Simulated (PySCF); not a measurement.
Isomers of C4H5N2O (doublet state), one GFN2-xTB conformer each. Single-point energies are computed at B3LYP/pcH-1 (PySCF, gas phase, no added dispersion term), electronic only. GFN2-xTB treats the open shell by occupation alone, and not every SCF solution was tested for stability.

Question: Rank them by B3LYP/pcH-1 energy, lowest first (kcal/mol).
A. `[CH3:1][N:2][C:3](=[O:4])[CH2:5][C:6]#[N:7]` (doublet state) with C1–N2–C3–O4 -10°, N2–C3–C5–C6 -26°
B. `[CH2:1][NH:2][C:3](=[O:4])[CH2:5][C:6]#[N:7]` (doublet state) with H–C1–N2–C3 179° and 0°, C1–N2–C3–O4 0°, N2–C3–C5–C6 36°
C. `[CH3:1][NH:2][C:3](=[O:4])[CH:5][C:6]#[N:7]` (doublet state) with C1–N2–C3–O4 0°, N2–C3–C5–C6 0°
D. `[OH:1][CH:2][c:3]1[n:4][cH:5][cH:6][nH:7]1` (doublet state) with H–O1–C2–C3 0°, O1–C2–C3–N4 0°
E. `[OH:1][CH2:2][C:3]1=[CH:4][N:5][N:6]=[CH:7]1` (doublet state) with H–O1–C2–C3 -43°, O1–C2–C3–C4 133°
F. `[OH:1][CH:2][c:3]1[cH:4][n:5][nH:6][cH:7]1` (doublet state) with H–O1–C2–C3 0°, O1–C2–C3–C4 180°

Answer: C (0.0), D (0.2), B (5.7), F (20.7), A (24.7), E (47.4).

Neighbours under 5.0 kcal/mol apart (CNC(=O)[CH]C#N and O[CH]c1ncc[nH]1; O[CH]c1cn[nH]c1 and C[N]C(=O)CC#N) can change places with a better method, another conformer or zero-point energy. GFN2-xTB itself gives, in the same order: 30.8, 0.0, 36.1, 19.8, 43.5, 35.8. GFN2-xTB puts O[CH]c1ncc[nH]1 lowest instead; measured from each level's own lowest isomer, the values differ by up to 30.8 kcal/mol (CNC(=O)[CH]C#N: 30.8 against 0.0).

Run times: 6 timed runs behind this (inputs of 12 atoms) took 32 to 84 s of wall time each (median 40 s), on one thread of various AMD EPYC and Arm Neoverse processors. The hosts were shared with other jobs, which can slow a run.
